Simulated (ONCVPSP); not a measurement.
Varying the ONCV potential for Pu

Base potential:

```json
{
  "Element": "plutonium",
  "Generator": "ONCVPSP 4.0.1",
  "Type": "optimised norm-conserving Vanderbilt (ONCV)",
  "Functional": "PBEsol",
  "Relativity": "fully relativistic",
  "Frozen core": "[Xe] 4f14 5d10",
  "Valence charge": "16",
  "Reference configuration": "5f6 6s2 6p6 7s0.5 (charge +1.5)",
  "Partial waves": "6s+7s: rc 2.60 bohr, ncon 4, nbas 7, qcut 3.8 1/bohr, 2 projectors; 6p: rc 1.75 bohr, ncon 3, nbas 8, qcut 5 1/bohr, 2 projectors, debl 0.9 Ha; d scattering state at 0.31 Ha: rc 2.40 bohr, ncon 3, nbas 8, qcut 4.4 1/bohr, 2 projectors, debl 3.7 Ha; 5f: rc 1.90 bohr, ncon 3, nbas 8, qcut 9.9 1/bohr, 2 projectors, debl 3.2 Ha",
  "Local potential": "polynomial inside 1.20 bohr (lpopt 3, dvloc0 2 Ha)",
  "Core correction": "polynomial model core, fcfact 0.45"
}
```

Open shells are filled in proportion to 2j + 1.

In the p channel the program set the typed energies aside and used -1.092, 0.250 Ha (j = l + 1/2; the other j can differ). In the d channel the program set the typed energies aside and used 0.050, 3.750 Ha (j = l + 1/2; the other j can differ).

All-electron outer shells of the reference configuration (PBEsol, scalar-relativistic, ld1.x):

```tsv
shell	level (eV)	outermost node (bohr)	outermost maximum (bohr)
6s	-58.78	0.75	1.29
6p	-32.11	0.85	1.56
7s	-11.64	1.68	3.22
5f	-11.58	0.42	0.99
```

Cutoffs, loose and tight: the cutoffs (Ha) at which the residual kinetic energy of the hardest occupied pseudo-wave falls to 1 and 0.1 mHa per electron. They do not see the model core or the augmentation charge, which bear on the density cutoff. Test errors are all-electron minus pseudo excitation energies from the reference, over the configurations 5f6 6s2 6p6 7s2; 5f6 6s2 6p6 7s1; 5f6 6s2 6p6 7s0; 5f7 6s2 6p6 7s0. A dash means not determined; rows that change the core or the reference have their own tests.

A true bound ghost makes a file unfit for plane-wave use even where its test errors are small: the radial tests pick states by their node count and pass the ghost by.

```tsv
change	outcome	cutoff, loose	cutoff, tight	bound ghosts	GHOST(+) flags above zero	largest test error (meV)
base	generated, projector energies reset by the program	35 Ha	71 Ha	s	p3/2, d5/2, p1/2, d3/2	+9.2
f: rc 1.68	generated, projector energies reset by the program	38 Ha	71 Ha	s	p3/2, d5/2, p1/2, d3/2	+4.9
f: rc 2.12	generated, projector energies reset by the program	33 Ha	71 Ha	s	p3/2, d5/2, p1/2, d3/2	+15
f: rc 2.46	generated, projector energies reset by the program	29 Ha	71 Ha	s	p3/2, d5/2, p1/2, d3/2	+30
```

Q: What comes out with this change to the base: f: rc 2.72?

A: outcome: generated, projector energies reset by the program; cutoff, loose: 25 Ha; cutoff, tight: 71 Ha; bound ghosts: s; GHOST(+) flags above zero: p3/2, d5/2, p1/2, d3/2; largest test error (meV): +50.

Q: What comes out with this change to the base: f: rc 1.34?

A: outcome: generated, projector energies reset by the program; cutoff, loose: 45 Ha; cutoff, tight: 76 Ha; bound ghosts: s; GHOST(+) flags above zero: p3/2, d5/2, p1/2, d3/2; largest test error (meV): -2.2.

Q: What comes out with this change to the base: f: rc 1.88?

A: outcome: generated, projector energies reset by the program; cutoff, loose: 36 Ha; cutoff, tight: 71 Ha; bound ghosts: s; GHOST(+) flags above zero: p3/2, d5/2, p1/2, d3/2; largest test error (meV): +8.8.

Reading the sweep of the f radius (base included, trends over the rows without a ghost): Bound ghosts are found at 1.34, 1.68, 1.88, 1.9, 2.12, 2.46, 2.72 bohr. Every judged row has one, so this setting neither creates nor removes them.

Timing: 7 timed runs behind this took 8.5 to 8.6 s of wall time each (median 8.6 s), on one thread (processor not recorded).
